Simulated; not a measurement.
Reactions of CHClFNSi, SMILES `N#C[SiH](F)Cl`.

Program: an electronic-structure code. Geometries: PBE0-D4/def2-TZVP. ΔE: electronic, gas phase. CBS: MP2 limit from def2 TZ/QZ plus the TZ coupled-cluster correction, frozen cores. This one scheme is used for every species, atoms too. Functionals use def2-TZVPP. Open shells (•) are unrestricted, without spin–orbit coupling. Spin–orbit coupling would lower the free atoms: a little for Cl, F. For Ge outer-core shells are correlated without core-valence functions, so the limit isn't a true one: a few kJ/mol of doubt a bond, and 10 to 20 or more in all where bonds break to atoms. Scalar relativity is left out up to krypton. Each species was taken in one conformer, which may not be the lowest.

| reaction | ωB97X-V (kJ/mol) | B2PLYP (kJ/mol) |
| --- | --- | --- |
| `N#C[SiH](F)Cl` + `[NH2][GeH3]` → `F[SiH](Cl)[NH][GeH3]` + `C#N` | -60 | -56 |
| `N#C[SiH](F)Cl` + `OC(F)[SiH3]` → `N#COC(F)[SiH3]` + `F[SiH2]Cl` | 116 | 120 |
| `N#C[SiH](F)Cl` + H–F → `F[SiH](F)Cl` + `C#N` | -125 | -126 |
| `N#C[SiH](F)Cl` + `[SiH3][SiH3]` → `F[SiH](Cl)[SiH2][SiH3]` + `C#N` | 29 | 36 |
| `N#C[SiH](F)Cl` + H–F → `N#C[SiH](F)F` + HCl | -50 | -53 |
| `N#C[SiH](F)Cl` → F• + `N#C[SiH]Cl`• | 648 | 640 |
| `N#C[SiH](F)Cl` + CH₃OH → `CO[SiH](Cl)C#N` + H–F | 24 | 27 |
| `N#C[SiH](F)Cl` + CH₄ → `C[SiH](F)C#N` + HCl | 87 | 91 |
| `N#C[SiH](F)Cl` → `FC1=N[SiH]1Cl` | 289 | 312 |
| `N#C[SiH](F)Cl` → Cl• + `N#C[SiH]F`• | 486 | 468 |

Question: Give the CCSD(T)/CBS values in the same order. (An estimate is asked.)

Answer: The calculation gave: -61, 129, -121, 30, -47, 661, 20, 88, 314, 490 kJ/mol.

Largest T1 diagnostic: 0.022, for `N#C[SiH]Cl`•.

Wall-clock times of runs on species here (2 to 11 atoms): PBE0-D4/def2-TZVPP single point (20 runs), 0.15 to 13 s each; PBE0-D4/def2-TZVP vibrational analysis (17 runs), 1.2 s to 3.3 min each. They ran on 2 to 4 threads of various AMD EPYC and Arm Neoverse processors (where recorded). Some hosts were shared, and the program was a development build.
